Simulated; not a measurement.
A run on C2H4BP, SMILES `C#CBP` with other settings.

```yaml
crystal:
  periodic: [false, false, false]
  atoms:
    - {symbol: C, position_ang: [0.217178, 1.344164, -1.815074]}
    - {symbol: C, position_ang: [0.130338, 0.897368, -0.694917]}
    - {symbol: B, position_ang: [0.008701, 0.324430, 0.688524]}
    - {symbol: P, position_ang: [0.395239, -1.480110, 1.025583]}
    - {symbol: H, position_ang: [0.293193, 1.745913, -2.799203]}
    - {symbol: H, position_ang: [-0.200604, 1.040317, 1.621334]}
    - {symbol: H, position_ang: [-0.179071, -2.133769, -0.086212]}
    - {symbol: H, position_ang: [-0.572775, -1.795514, 2.004066]}
basis:
  gaussian: {orbitals: def2-TZVPP, nuclear_model: gaussian}
magnetization: {spin_polarized: true, initial_magnetization: 0}
hamiltonian: {xc: {name: BHLYP}}
output: {forces: true}
```

```sh
$ dft run in.yaml --threads 2 --pin off --events-out ev --progress --plain --max-ram 4352MiB
```

Shortened log:

```
Functional definition: BHLYP
1199 factors; their error is unknown
mean field evaluation 1: about -12097.7267 eV, gradient 2.7e1 eV
mean field evaluation 2: about -12098.8254 eV, gradient 2.3e1 eV
mean field evaluation 4: about -12101.6651 eV, gradient 2.7e0 eV
mean field evaluation 8: about -12101.7343 eV, gradient 3.9e-2 eV
mean field evaluation 16: about -12101.7344 eV, gradient 4.8e-5 eV
mean field -12101.73436719 eV, -444.7305351440 hartree, gradient 4.8e-5 eV, S^2 0.000000; 0 other end points of the search recorded, 0 dependent functions left out
reference -12101.73454524 eV, -444.7305416872 hartree; 18, 18 occupied and 173, 173 virtual orbitals, 1199 factors
Total energy: -12101.73454524 eV, -444.7305416872 hartree
Atom 0 at     0.217178     1.344164    -1.815074 Å, force    -0.064831    -0.324006     0.845079 eV/Å
Atom 1 at     0.130338     0.897368    -0.694917 Å, force     0.074036     0.510113    -1.188500 eV/Å
Atom 2 at     0.008701     0.324430     0.688524 Å, force    -0.036514     0.213546     0.212385 eV/Å
Atom 3 at     0.395239    -1.480110     1.025583 Å, force    -0.267688    -0.271668     0.004909 eV/Å
Atom 4 at     0.293193     1.745913    -2.799203 Å, force    -0.025765    -0.146258     0.346474 eV/Å
Atom 5 at    -0.200604     1.040317     1.621334 Å, force     0.041590    -0.160922    -0.249662 eV/Å
Atom 6 at    -0.179071    -2.133769    -0.086212 Å, force     0.102183     0.123817     0.215127 eV/Å
Atom 7 at    -0.572775    -1.795514     2.004066 Å, force     0.176990     0.055378    -0.185812 eV/Å
Dipole moment:    -0.118347     0.010167    -0.167335 e Å
```

Run time 6 s (2 threads of an Arm Neoverse V1 on a shared host); peak host memory 0.47 GiB.
